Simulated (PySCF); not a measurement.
Several orderings of computed values.

Each SMILES stands for a single optimised conformer of the isolated species, non-relativistic unless stated; the electronic structure was computed with PySCF and density fitting.

The conformers computed, where there is a choice (atom-mapped SMILES and torsion angles):
- `[F:1][GeH2:2][S:3][SiH3:4]`: F1–Ge2–S3–Si4 46°
- `[CH3:1][N@@H+:2]([GaH3-:3])[c:4]1[cH:5][cH:6][cH:7][cH:8][cH:9]1`: C1–N2–C4–C5 -40°
- `[CH3:1][Ga@@H-:2]([NH3+:3])[c:4]1[cH:5][cH:6][cH:7][cH:8][cH:9]1`: C1–Ga2–C4–C5 -11°

The conformers of `CC#C[C@H]1CC[N]([GaH2])C1` aren't listed.

Question: Rank by smallest rotational constant, lowest first (PBE0-D3(BJ)/def2-SVP).
A. `[F][GeH2][S][SiH3]` (FGeH5SSi)
B. `C[N@@H+]([GaH3-])c1ccccc1` (C7H12GaN)
C. `C1C(C=1)=CF` (C4H3F)
D. `CBBr` (CH4BBr)

Answer: B (0.583 GHz), A (1.344 GHz), C (2.841 GHz), D (3.360 GHz).

Q: Give the two extremes of that set in cm⁻¹.

A: `C[N@@H+]([GaH3-])c1ccccc1`: 0.0194 cm⁻¹; `CBBr` (CH4BBr): 0.1121 cm⁻¹.

Question: Rank by HOMO–LUMO gap, highest first (CAM-B3LYP/def2-SVPD at PBE0-D3(BJ)/def2-SVP geometries).
A. `CC1=C(C)[N+]([GaH3-])=CC=C1`
B. `C[N@@H+]([GaH3-])c1ccccc1`
C. `[F][GeH2][S][SiH3]`
D. `CC#C[C@H]1CC[N]([GaH2])C1`
E. `[CH3][Ga@@H-]([NH3+])[c]1ccccc1`

Answer: C (9.34 eV), B (8.66 eV), E (8.36 eV), D (8.12 eV), A (7.92 eV).

Q: By how much do the two ends of that ranking differ?

A: By 1.42 eV, between `[F][GeH2][S][SiH3]` and `Cc1ccc[n+]([GaH3-])c1C`.

Question: Rank by dipole moment, lowest first (CAM-B3LYP/def2-SVPD at PBE0-D3(BJ)/def2-SVP geometries).
A. `c1c(C)c([n+](cc1)[GaH3-])C`
B. `[GaH3-][N@@H+](c1ccccc1)C`
C. `[CH3][Ga@@H-]([NH3+])[c]1ccccc1`
D. `[F][GeH2][S][SiH3]`

Answer: D (1.51 D), B (4.36 D), C (4.56 D), A (6.67 D).

Question: Rank by vertical ionisation energy, highest first (ΔSCF CAM-B3LYP/def2-SVPD at PBE0-D3(BJ)/def2-SVP geometries).
A. `c1cccc[c]1[Ga@H-]([NH3+])[CH3]`
B. `CC#C[C@H]1CC[N]([GaH2])C1`
C. `CC1=C(C)[N+]([GaH3-])=CC=C1`
D. `[F][GeH2][S][SiH3]`
E. `C[N@@H+]([GaH3-])c1ccccc1`

Answer: D (9.81 eV), C (9.35 eV), E (8.87 eV), A (8.63 eV), B (7.93 eV).

Question: Rank by HOMO energy, lowest first (CAM-B3LYP/def2-SVPD at PBE0-D3(BJ)/def2-SVP geometries).
A. `[C@@H]1(C#CC)C[N](CC1)[GaH2]`
B. `Cc1ccc[n+]([GaH3-])c1C`
C. `C[N@@H+]([GaH3-])C1=CC=CC=C1`
D. `[S]([GeH2][F])[SiH3]`

Answer: D (-9.01 eV), B (-8.52 eV), C (-8.29 eV), A (-7.51 eV).

Wall times: PBE0-D3(BJ)/def2-SVP geometry optimisation (4 runs, 7 to 21 atoms), 7.4 s to 8.4 min each; TDDFT CAM-B3LYP/def2-SVPD (5 runs, 9 to 21 atoms), 94 s to 16 min each. They ran on one thread of various Arm Neoverse and Intel Xeon processors (where recorded). The times give a sense of scale, and aren't a controlled comparison. Some hosts were shared with other jobs.
